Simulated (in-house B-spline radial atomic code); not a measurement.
Ionising the lawrencium ion Lr⁸⁺ with different functionals

Computed with an all-electron radial atomic-structure program (B-spline basis): scalar-relativistic (spin-free X2C) Hamiltonian, Fermi nucleus of rms radius 5.94651 fm, spin-polarised at highest spin, spherical fractional occupations for the functionals, the average over the highest-spin determinants for Hartree-Fock. The ionisation energy is the difference of two self-consistent energies, [Rn] 5f9 → [Rn] 5f8, without Breit or QED terms; ε is the level of the shell that loses the electron (its least bound occupied spin orbital). There is no spin-orbit coupling in this Hamiltonian.

Hybrids are left out here: with spherical fractional occupations of an open shell their exact exchange keeps a self-interaction that integer-occupation calculations don't have.

```
           method          rung  ΔSCF (eV)  -ε(5f) (eV)
     Hartree-Fock  Hartree-Fock     141.92       144.54
         LDA VWN5           LDA     145.84       134.78
         LDA PW92           LDA     145.83       134.77
LDA exchange-only           LDA     143.45       132.45
              PBE           GGA     145.40       134.38
           PBEsol           GGA     145.49       134.45
             BLYP           GGA     145.09       134.06
             RPBE           GGA     145.35       134.32
             PW91           GGA     145.51       134.48
             BP86           GGA     145.55       134.51
             AM05           GGA     145.60       134.56
             OLYP           GGA     146.14       135.08
             TPSS      meta-GGA     145.12       134.13
             SCAN      meta-GGA     144.98       134.02
           r2SCAN      meta-GGA     144.75       133.85
          revTPSS      meta-GGA     145.21       134.20
```

Task: How do they compare with the NIST value?

Result: NIST lists 143 eV ± 2.2 (tabulated theory, ground level to ground level). Errors run from -1.08 to +3.14 eV; all lie within about twice that uncertainty, so the table can't rank the methods. Hartree-Fock also lacks correlation.

Run times: 16 timed runs behind this took 0.37 to 0.69 s of wall time each (median 0.41 s), on one thread (processor not recorded).
